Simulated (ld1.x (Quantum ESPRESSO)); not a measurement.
Configuration tests for Bk (PAW)

ld1.x (Quantum ESPRESSO) 7.5 input, shortened:

```
&input
   title='Bk', zed=97., rel=1, dft='PBE', iswitch=3,
   config='[Rn] 5f8 6d1 7s1.5 7p0'
 /
 &inputp
   pseudotype=3, lpaw=.true., tm=.true., lloc=-1, rcloc=1.40,
   nlcc=.true., new_core_ps=.true., rcore=1.10,
   which_augfun='PSQ', rmatch_augfun_nc=.true.
 /
6
6S  1  0   2.00   0.00  1.65  1.85  0.0
7S  2  0   1.50   0.00  1.65  1.85  0.0
6P  2  1   6.00   0.00  2.85  3.20  0.0
7P  3  1   0.00   0.00  2.85  3.20  0.0
6D  3  2   1.00   0.00  2.75  3.30  0.0
6D  3  2   0.00   0.30  2.75  3.30  0.0
 &test
   configts(1)='6s2 6p6 6d1 7s1.5 7p0'
 /
```

Energies are relative to the spin-unpolarised reference configuration 6s2 6p6 6d1 7s1.5 7p0; without spin polarisation the order of configurations can differ from experiment. Not all tests gave a result: test run stopped at test 6 of 7 (negative rho).

Its overlap operator is not positive definite in a basis up to 400 Ry (lowest eigenvalue p -0.78), so the file is unfit for use: the generalised eigenproblem breaks down once the basis is large enough, and its test numbers describe a broken file.

```json
{"valence configuration": "6s2 6p6 6d1 7s2 7p0", "charge": "0", "ΔE all-electron (eV)": "-2.947", "error AE − PS (meV)": "+0.3"}
{"valence configuration": "6s2 6p6 6d1 7s1 7p0", "charge": "+1", "ΔE all-electron (eV)": "4.305", "error AE − PS (meV)": "-5.6"}
{"valence configuration": "6s2 6p6 6d1 7s0 7p0", "charge": "+2", "ΔE all-electron (eV)": "17.325", "error AE − PS (meV)": "-60"}
{"valence configuration": "6s2 6p6 6d2 7s1 7p0", "charge": "0", "ΔE all-electron (eV)": "-0.199", "error AE − PS (meV)": "-19"}
{"valence configuration": "6s1 6p6 6d1 7s2 7p0", "charge": "+1", "ΔE all-electron (eV)": "60.505", "error AE − PS (meV)": "-1196"}
```

Note: ghost state, extra bound levels that the all-electron valence spectrum of the same l lacks: s at -115.3 eV (p not tested). A true bound ghost makes a file unfit for plane-wave use.

The run behind this took 3.2 s on one thread (processor not recorded).
